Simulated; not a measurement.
# Nudged elastic band run: Si

Input:

```yaml
crystal:
  lattice:
    - [0.0, 5.43, 5.43]
    - [5.43, 0.0, 5.43]
    - [5.43, 5.43, 0.0]
  atoms:
    - { symbol: Si, position: [0.00449388, 0.00248673, 0.00238359] }
    - { symbol: Si, position: [0.13447544, 0.12359731, 0.1238157] }
    - { symbol: Si, position: [0.01824759, -0.04151233, 0.51780799] }
    - { symbol: Si, position: [0.13123546, 0.1065689, 0.63110738] }
    - { symbol: Si, position: [0.01822548, 0.51759527, -0.04124788] }
    - { symbol: Si, position: [0.13134384, 0.6312006, 0.10645656] }
    - { symbol: Si, position: [-0.02654293, 0.47374965, 0.47362749] }
    - { symbol: Si, position: [0.10111616, 0.60028197, 0.60053412] }
    - { symbol: Si, position: [0.50922183, 0.00869326, 0.00885284] }
    - { symbol: Si, position: [0.63312487, 0.1330836, 0.13306838] }
    - { symbol: Si, position: [0.50248531, 0.00269095, 0.50442783] }
    - { symbol: Si, position: [0.62436569, 0.12364298, 0.63410172] }
    - { symbol: Si, position: [0.50259062, 0.5044367, 0.00269309] }
    - { symbol: Si, position: [0.62438893, 0.63394047, 0.12388519] }
    - { symbol: Si, position: [0.45936178, 0.51754623, 0.517738] }
    - { symbol: Si, position: [0.60633196, 0.6314224, 0.63143747] }
    - { symbol: Si, position: [0.8370911, 0.33613452, 0.33642441] }
basis:
  ecutwfc: 420.0
kpoints:
  mp_grid: { grid: [2, 2, 2] }
hamiltonian:
  xc: pbesol
  pseudopotentials: { kind: paw, paw: { folder: soft_1 } }
scf:
  occupations: { method: gaussian, width: 0.05 }
  lower_state_search: "off"
neb:
  images: 5
  f_tol: 0.05
  initial_path: linear
  max_iterations: 39
  optimiser: fire
  final_atoms:
    - { symbol: Si, position: [-0.01107225, 0.0026805, 0.00330655] }
    - { symbol: Si, position: [0.0987987, 0.13347702, 0.13386874] }
    - { symbol: Si, position: [-0.01108591, 0.00269236, 0.50510033] }
    - { symbol: Si, position: [0.12912663, 0.10682522, 0.63203106] }
    - { symbol: Si, position: [-0.01040413, 0.50463482, 0.00289259] }
    - { symbol: Si, position: [0.13001934, 0.6314262, 0.10693459] }
    - { symbol: Si, position: [0.07906422, 0.47344942, 0.47374862] }
    - { symbol: Si, position: [0.12999661, 0.63143792, 0.63163556] }
    - { symbol: Si, position: [0.47123848, 0.00882216, 0.00998957] }
    - { symbol: Si, position: [0.61650787, 0.12360477, 0.124572] }
    - { symbol: Si, position: [0.50352383, -0.0410345, 0.51877061] }
    - { symbol: Si, position: [0.61649548, 0.12361133, 0.63535522] }
    - { symbol: Si, position: [0.50446772, 0.51766325, -0.04047385] }
    - { symbol: Si, position: [0.61714649, 0.63416855, 0.1243561] }
    - { symbol: Si, position: [0.50444202, 0.51768066, 0.51837684] }
    - { symbol: Si, position: [0.69721634, 0.60075855, 0.60102038] }
    - { symbol: Si, position: [0.49020079, 0.33602658, 0.33690442] }
  order_check: true
```

Run as:

```bash
$ dft run input.yaml --threads 1 --pin off --max-ram 3072MiB --backend cpu --events-out ev --progress --plain --runs-dir out
```

Output, in part (warnings, iteration lines):

```
NEB end point (image 0): max|allowed force component| = 1.460e-2 eV/Å (the criterion of neb.relax_end_points is 1.000e-2)
NEB end point (image 6): max|allowed force component| = 1.196e-2 eV/Å (the criterion of neb.relax_end_points is 1.000e-2)
NEB iter   1: max|band force component| = 9.152e0 eV/Å  barrier→ = 2.7719 eV  barrier← = 2.7720 eV  Δτ_max = 0.1318 Å  (57 SCF iters)
NEB iter   2: max|band force component| = 3.830e0 eV/Å  barrier→ = 0.9814 eV  barrier← = 0.9815 eV  Δτ_max = 0.1857 Å  (33 SCF iters)
NEB iter   3: max|band force component| = 1.799e0 eV/Å  barrier→ = 0.5103 eV  barrier← = 0.5104 eV  Δτ_max = 0.0065 Å  (33 SCF iters)
NEB iter   4: max|band force component| = 1.726e0 eV/Å  barrier→ = 0.4916 eV  barrier← = 0.4917 eV  Δτ_max = 0.0127 Å  (21 SCF iters)
NEB iter   5: max|band force component| = 1.583e0 eV/Å  barrier→ = 0.4592 eV  barrier← = 0.4593 eV  Δτ_max = 0.0185 Å  (23 SCF iters)
NEB iter   6: max|band force component| = 1.378e0 eV/Å  barrier→ = 0.4212 eV  barrier← = 0.4214 eV  Δτ_max = 0.0236 Å  (24 SCF iters)
NEB iter   7: max|band force component| = 1.126e0 eV/Å  barrier→ = 0.3855 eV  barrier← = 0.3857 eV  Δτ_max = 0.0279 Å  (24 SCF iters)
NEB iter   8: max|band force component| = 8.765e-1 eV/Å  barrier→ = 0.3567 eV  barrier← = 0.3569 eV  Δτ_max = 0.0306 Å  (25 SCF iters)
[... lines left out ...]
NEB iter  39: max|band force component| = 9.325e-1 eV/Å  barrier→ = 0.0395 eV  barrier← = 0.0396 eV  CI = image 5  Δτ_max = 0.0553 Å  (21 SCF iters)
Error: NEB band did not converge after 39 iterations: max|band force component| = 9.33e-1 eV/Å (threshold 5.0e-2); raise `neb.max_iterations` in a new run, which can start from the last band evaluated (`neb.initial_path`, with `crystal.atoms` and `neb.final_atoms` set to its first and last images), …
```

It did not converge within its limit. The band didn't meet its force threshold, so its energies are provisional: the largest band force was still 0.93 eV/Å, and over the last iterations the top stayed at 0.04 eV. Inner images lie below an end point, which means an intermediate or an end that isn't the lowest structure nearby. Limits of this set-up: coarse k mesh, PAW files made for another functional, a small cell, in which the defect meets its images.

Final band (atoms are numbered from 1 in the order of the input):

```
image  path coordinate (Å)  energy (eV)  Si2–Si17 (Å)  Si3–Si17 (Å)  Si5–Si17 (Å)
    0                 0.00        0.000          2.40          2.48          2.48
    1                 1.16        0.014          2.44          2.40          2.40
    2                 2.32       -0.077          2.39          2.66          2.66
    3                 2.95       -0.245          2.39          2.74          2.74
    4                 3.65       -0.111          2.51          2.99          2.99
    5                 4.38        0.039          3.02          3.46          3.46
    6                 5.14        0.000          3.82          3.84          3.84
```

Time of the run: 16 min on 1 thread of Arm Neoverse V2, on a shared host, peak memory 0.78 GiB.
